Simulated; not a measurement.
The numbers below are computed, except where a source is named.
Bk II, configuration [Rn] 5f9 7s1 (the NIST ground configuration). Code: a radial shooting solver on a logarithmic mesh with Libxc functionals. Model: Dirac Kohn-Sham, PBEsol, spin-unpolarised, spherical densities, finite nucleus; open shells are shared between the two j in proportion to 2j + 1; Fermi nuclear charge, rms radius 5.82 fm (estimated from 0.836 A^(1/3) + 0.57 fm).

Spin-orbit splittings of the eigenvalues, e(l+1/2) - e(l-1/2), with zeta = 2 splitting/(2l+1) and mean radii in bohr:

| shell | occ. | splitting (eV) | zeta (eV) | <r> j=l-1/2 | <r> j=l+1/2 |
|---|---|---|---|---|---|
| 2p | 6 | 4994 | 3329 | 0.04177 | 0.05271 |
| 3p | 6 | 1166 | 777.6 | 0.1271 | 0.1467 |
| 3d | 10 | 229.3 | 91.72 | 0.1261 | 0.1317 |
| 4p | 6 | 312.3 | 208.2 | 0.2910 | 0.3289 |
| 4d | 10 | 56.34 | 22.53 | 0.3234 | 0.3345 |
| 4f | 14 | 15.33 | 4.380 | 0.3190 | 0.3243 |
| 5p | 6 | 78.71 | 52.47 | 0.6218 | 0.7022 |
| 5d | 10 | 11.71 | 4.685 | 0.7742 | 0.8022 |
| 5f | 9 | 1.461 | 0.4174 | 1.217 | 1.267 |
| 6p | 6 | 12.15 | 8.097 | 1.490 | 1.761 |
| 6d | 0 | 0.5937 | 0.2375 | 2.909 | 3.103 |
| 7p | 0 | 1.032 | 0.6877 | 4.503 | 5.206 |

Cost: the calculation behind this took 0.31 s of wall time on one thread of Arm Neoverse N1. The host was shared with other jobs.
